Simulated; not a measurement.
Reactions of `C[S][Zn][Br]`.

Gas-phase electronic energies from the program, PBE0-D4/def2-TZVP geometries. CCSD(T)/CBS adds triple-zeta CCSD(T) − MP2 to the extrapolated MP2 energy (def2 sets, frozen cores). This one scheme is used for every species, atoms too. Functionals use def2-TZVPP. Open shells (•) are unrestricted, without spin–orbit coupling. Spin–orbit coupling would lower the free atoms: a little for C, S; clearly for Br. Elements past krypton have def2 core potentials. Bonds to Br, In, Zn are less sure, by a few kJ/mol each and by 10 to 20 or more in all where they break to atoms, as the def2 sets lack core-valence functions. Scalar relativity is left out up to krypton. One conformer a species, not always the lowest. Close contacts that the SMILES don't draw, and that count in the energies: Zn···O 2.23 Å in `OC[O][Zn][Br]`.

```json
{"reaction": "`C[S][Zn][Br]` + H–F → `[F][Zn][Br]` + CH₃SH", "B2PLYP (kcal/mol)": "3.4", "CCSD(T)/CBS(def2) (kcal/mol)": "4.9"}
{"reaction": "`C[S][Zn][Br]` + `CNC` → `C[N](C)[Zn][Br]` + CH₃SH", "B2PLYP (kcal/mol)": "18.5", "CCSD(T)/CBS(def2) (kcal/mol)": "19.3"}
{"reaction": "`C[S][Zn][Br]` + H₂S → `C[S][Zn][SH]` + HBr", "B2PLYP (kcal/mol)": "12.9", "CCSD(T)/CBS(def2) (kcal/mol)": "13.3"}
{"reaction": "`C[S][Zn][Br]` + HCl → `C[S][Zn][Cl]` + HBr", "B2PLYP (kcal/mol)": "3.7", "CCSD(T)/CBS(def2) (kcal/mol)": "4.2"}
{"reaction": "`C[S][Zn][Br]` + NH₃ → `C[S][Zn][NH2]` + HBr", "B2PLYP (kcal/mol)": "32.0", "CCSD(T)/CBS(def2) (kcal/mol)": "33.4"}
{"reaction": "`C[S][Zn][Br]` + `[NH2][In]([Cl])[Cl]` → `[NH2][Zn][Br]` + `C[S][In]([Cl])[Cl]`", "B2PLYP (kcal/mol)": "-1.7", "CCSD(T)/CBS(def2) (kcal/mol)": "-1.1"}
{"reaction": "`C[S][Zn][Br]` → Br• + C• + 3 H• + S• + Zn (atom)", "B2PLYP (kcal/mol)": "493.0", "CCSD(T)/CBS(def2) (kcal/mol)": "505.5"}
{"reaction": "`C[S][Zn][Br]` + `OCO` → `OC[O][Zn][Br]` + CH₃SH", "B2PLYP (kcal/mol)": "7.6", "CCSD(T)/CBS(def2) (kcal/mol)": "7.1"}
{"reaction": "`C[S][Zn][Br]` + `COCO` → `OC[O][Zn][Br]` + `CSC`", "B2PLYP (kcal/mol)": "-1.4", "CCSD(T)/CBS(def2) (kcal/mol)": "-2.8"}
{"reaction": "`C[S][Zn][Br]` + H₂O → `C[S][Zn][OH]` + HBr", "B2PLYP (kcal/mol)": "25.7", "CCSD(T)/CBS(def2) (kcal/mol)": "27.8"}
```

Largest T1 diagnostic: 0.017, for Zn (atom).

Wall times of runs on species here (2 to 11 atoms): CCSD(T)/def2-TZVPP single point (13 runs), 0.25 s to 3.8 min each on 2 to 4 threads, plus one NVIDIA H100 GPU for one of the runs; PBE0-D4/def2-TZVP vibrational analysis (19 runs), 0.8 s to 6.3 min each on 2 to 4 threads, plus one NVIDIA H100 GPU for one of the runs. They ran on various AMD EPYC, Arm Neoverse and Intel Xeon processors (where recorded). Some hosts and some GPUs were shared, so the times are rough. The program was a development build.
